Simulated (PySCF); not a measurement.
One of the candidates below gave these computed data.

All candidates are C4H13GeN.

- Triplet: lowest triplet excitation (Tamm–Dancoff): 5.53 eV [TDA CAM-B3LYP/def2-SVPD]
- Couplings: largest of the computed one-bond spin–spin couplings (means over like bonds): 13C–1H +125.2 (×6), 13C–1H +123.1 (×6), 15N–13C -3.9 (×2) Hz [PBE/pcJ-1 (pcSseg-1 on Ge), spin–dipole term left out for some pairs]
- Polarisability: 89.2 au [CAM-B3LYP/def2-SVPD]
- 1H NMR: chemical shifts (computed TMS as zero) by class: 4.56 (1 H), 2.50 (6 H), 0.25 (6 H) ppm [GIAO B3LYP/pcSseg-1 (pcSseg-2 on Ge)]
- UV, strongest line: among the 15 lowest singlet transitions: S5 at 6.77 eV (183 nm, f = 0.055) [TDDFT CAM-B3LYP/def2-SVPD]
- NMR, other nuclei: isotropic shieldings of nuclei other than C and H, by class: 233 (1 N), 1273 (1 Ge) ppm [GIAO B3LYP/pcSseg-1 (pcSseg-2 on Ge)]
- Rotational structure: rotational constants A, B, C: 3.158, 1.787, 1.510 GHz [PBE0-D3(BJ)/def2-SVP]
- 13C NMR: chemical shifts (computed TMS as zero) by class: 41.9 (2 C), -3.5 (2 C) ppm [GIAO B3LYP/pcSseg-1 (pcSseg-2 on Ge)]
- XPS: C1s 289.8 (×2), C1s 291.1 (×2), N1s 403.7 eV [ΔSCF SCAN, pcX-2 on the ionised atom, pcseg-1 elsewhere, spin-free X2C]

Gas-phase values; electronic properties from PySCF, density fitting. Levels stand in brackets. The structure is a single PBE0-D3(BJ)/def2-SVP conformer in the gas phase; no vibrational or solvent corrections. The calculation (core ionisation apart) is non-relativistic and has no spin–orbit coupling, an omission that weighs most on germanium. NMR values are class means; diastereotopic atoms form classes of their own.

Task: Which candidate is it?
A. `[H][Ge]([H])([CH3])[NH]C(C)C` (GeH2Me(NHiPr))
B. `C[NH][Ge]([CH3])([CH3])[CH3]` (GeMe3(NHMe))
C. `[H][Ge]([CH3])([CH3])[NH]CC` (GeHMe2(NHEt))
D. `[H][Ge]([H])([H])[NH]C(C)(C)C` (GeH3(NHtBu))
E. `[H][Ge]([CH3])([CH3])[N](C)C` (GeHMe2(NMe2))

Result: E. It is `[H][Ge]([CH3])([CH3])[N](C)C`. 4 carbons fall into 2 classes; from least to most shielded: carbon bonded to N and 3 H (41.9 ppm, 2 C, up to 3.3 ppm apart in this geometry), carbon bonded to Ge and 3 H (-3.5 ppm, 2 C, up to 3.5 ppm apart in this geometry). Hydrogen classes from least to most shielded: 1 H on a germanium bonded to 2 C, N and H (4.56 ppm), 6 H on 2 like atoms (carbon bonded to N and 3 H) (2.50 ppm), 6 H on 2 like atoms (carbon bonded to Ge and 3 H) (0.25 ppm). The other shieldings belong to: 233 ppm, nitrogen bonded to 2 C and Ge; 1273 ppm, germanium bonded to 2 C, N and H. The couplings run between: +125.2 Hz, carbon bonded to N and 3 H and its hydrogen (with 5 like pairs); +123.1 Hz, carbon bonded to Ge and 3 H and its hydrogen (with 5 like pairs); -3.9 Hz, nitrogen bonded to 2 C and Ge and carbon bonded to N and 3 H (with 1 like pair). The core levels belong to: C1s 289.8 eV, carbon bonded to Ge and 3 H; C1s 291.1 eV, carbon bonded to N and 3 H; N1s 403.7 eV, nitrogen bonded to 2 C and Ge. One atom of each topological class was ionised and stands for its class. No core level of Ge was computed. The optimised geometry has point group C1 and is an asymmetric top. NMR values of atoms bound to Ge lack the spin–orbit term that these neighbours bring.

The others, at the same levels:
- `[H][Ge]([H])([H])[NH]C(C)(C)C` fails: its computed 13C shifts are 51.4 (1 C), 33.8 (3 C) ppm, core binding energies are C1s 290.4 (×3), C1s 291.3, N1s 403.9 eV and 1H shifts are 4.63 (3 H), 1.17 (9 H), -0.26 (1 H) ppm.
- `C[NH][Ge]([CH3])([CH3])[CH3]` fails: its computed 13C shifts are 32.9 (1 C), -1.7 (3 C) ppm, core binding energies are C1s 289.8 (×3), C1s 291.2, N1s 403.7 eV and 1H shifts are 2.68 (3 H), 0.16 (9 H), -0.73 (1 H) ppm.
- `[H][Ge]([H])([CH3])[NH]C(C)C` fails: it has 3 carbon classes against 2; its computed 13C shifts are 50.2 (1 C), 27.2 (2 C), -5.3 (1 C) ppm, core binding energies are C1s 290.2, C1s 290.3 (×2), C1s 291.2, N1s 403.8 eV and 1H shifts are 4.88 (2 H), 3.21 (1 H), 1.13 (6 H), 0.33 (3 H), -0.27 (1 H) ppm.
- `[H][Ge]([CH3])([CH3])[NH]CC` fails: it has 3 carbon classes against 2; its computed 13C shifts are 44.1 (1 C), 23.0 (1 C), -1.3 (2 C) ppm, core binding energies are C1s 289.8 (×2), C1s 290.3, C1s 291.2, N1s 403.7 eV and 1H shifts are 4.64 (1 H), 2.80 (2 H), 1.14 (3 H), 0.26 (6 H), -0.71 (1 H) ppm.

Cost: 13 timed runs behind this (inputs of 19 atoms) took 32 s to 2.8 min of wall time each (median 85 s), on one thread of various Arm Neoverse and Intel Xeon processors. Of these: B3LYP/pcSseg-1 Ge:pcSseg-2 NMR shielding (5 runs), 32 to 99 s each; PBE/pcJ-1 Ge:pcSseg-1 indirect spin-spin coupling, 1.8 min; TDDFT CAM-B3LYP/def2-SVPD, 2.6 min; PBE0-D3(BJ)/def2-SVP geometry optimisation, 2.8 min. The times give a sense of scale, and aren't a controlled comparison. The hosts were shared with other jobs.
